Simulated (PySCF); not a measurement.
NICS in one family of compounds.

Definitions: NICS(0) = −σiso at the ring centroid; NICS(1) = −σiso and NICS(1)zz = −σzz at ±1 Å along the ring normal z. Level: GIAO PBE0/pcSseg-1 (PySCF, non-relativistic, gas phase) on the GFN2-xTB geometries, one conformer each. Atom numbers follow the mapped SMILES.

Question: Order these rings by mean NICS(1)zz, lowest (most negative) first (ppm).
A. ring C4–C5–O6–C7–C9 in `[CH2:1]=[C:2]([CH3:3])[c:4]1[cH:5][o:6][c:7]([SiH3:8])[cH:9]1`
B. ring C4–C5–O6–C7–C9 in `[CH3:1][CH2:2][CH2:3][c:4]1[cH:5][o:6][c:7]([SiH3:8])[cH:9]1`
C. ring C5–C6–O7–C8–C10 in `[CH3:1][C:2]([CH3:3])([CH3:4])[c:5]1[cH:6][o:7][c:8]([SiH3:9])[cH:10]1`

Answer: B (-26.3), C (-25.2), A (-24.2).

```
                 SMILES                                               ring  NICS(0)  NICS(1)  NICS(1)zz  HOMA  rms pucker (Å)  ring atoms with four or more neighbours
     CCCc1coc([SiH3])c1  5-membered ring with O; formal bonds all aromatic    -11.1    -10.3      -26.3  0.47            0.00                                        0
CC(C)(C)c1coc([SiH3])c1  5-membered ring with O; formal bonds all aromatic    -11.2    -10.4      -25.2  0.45            0.00                                        0
  C=C(C)c1coc([SiH3])c1  5-membered ring with O; formal bonds all aromatic    -10.3     -9.9      -24.2  0.46            0.00                                        0
```

NICS(0) gives another order. The isotropic NICS(1) gives another order. HOMA uses Krygowski's 1993 parameters. NICS(1) and NICS(1)zz are means over the two faces.

Timing: 3 timed runs behind this (PBE0/pcSseg-1 NMR shielding; inputs of 19 to 24 atoms) took 66 s to 2.1 min of wall time each, on one thread of Arm Neoverse N1. The hosts were shared, so the times are rough.
